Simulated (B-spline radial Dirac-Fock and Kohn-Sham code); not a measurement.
**X-ray scattering factor of Es¹⁹⁺**

System: Es¹⁹⁺ in the configuration [Xe] 4f14 5d10 6s2.

The computed values come from a radial finite-basis atomic code: Dirac-Fock orbitals of the configuration average with a finite nucleus. f₀ is the Fourier transform of the spherical electron density, S the Waller-Hartree incoherent function, and s = sin θ/λ. The electron scattering factor follows from the Mott-Bethe formula f_e = 0.023934 Å⁻¹·(Z − f₀)/s².

| s (Å⁻¹) | f₀ | S | f_e (Å) |
| --- | --- | --- | --- |
| 0 | 80.000 | 0.000 | – |
| 0.05 | 79.717 | 0.272 | 184.605 |
| 0.1 | 78.883 | 1.054 | 48.149 |
| 0.15 | 77.535 | 2.249 | 22.833 |
| 0.2 | 75.736 | 3.729 | 13.920 |
| 0.25 | 73.561 | 5.367 | 9.742 |
| 0.3 | 71.097 | 7.063 | 7.420 |
| 0.35 | 68.432 | 8.757 | 5.972 |
| 0.4 | 65.651 | 10.422 | 4.989 |
| 0.45 | 62.829 | 12.059 | 4.275 |
| 0.5 | 60.029 | 13.673 | 3.731 |
| 0.6 | 54.686 | 16.849 | 2.946 |
| 0.7 | 49.867 | 19.924 | 2.400 |
| 0.8 | 45.646 | 22.852 | 1.995 |
| 0.9 | 41.993 | 25.621 | 1.684 |
| 1 | 38.824 | 28.244 | 1.440 |
| 1.1 | 36.045 | 30.715 | 1.245 |
| 1.2 | 33.571 | 33.007 | 1.087 |
| 1.4 | 29.285 | 36.999 | 0.851 |
| 1.6 | 25.647 | 40.317 | 0.686 |
| 1.8 | 22.553 | 43.204 | 0.565 |
| 2 | 19.987 | 45.826 | 0.473 |
| 2.5 | 15.680 | 51.618 | 0.319 |
| 3 | 13.336 | 56.488 | 0.228 |
| 3.5 | 11.663 | 60.345 | 0.171 |
| 4 | 10.110 | 63.266 | 0.133 |
| 5 | 7.430 | 67.319 | 0.088 |
| 6 | 5.779 | 70.105 | 0.062 |

f₀ starts at the number of electrons, 80, and has fallen to half at s ≈ 0.96 Å⁻¹. The sum of ⟨r²⟩ over the electrons is 15.40 bohr². For an ion f_e diverges as s goes to zero, because of the net charge.
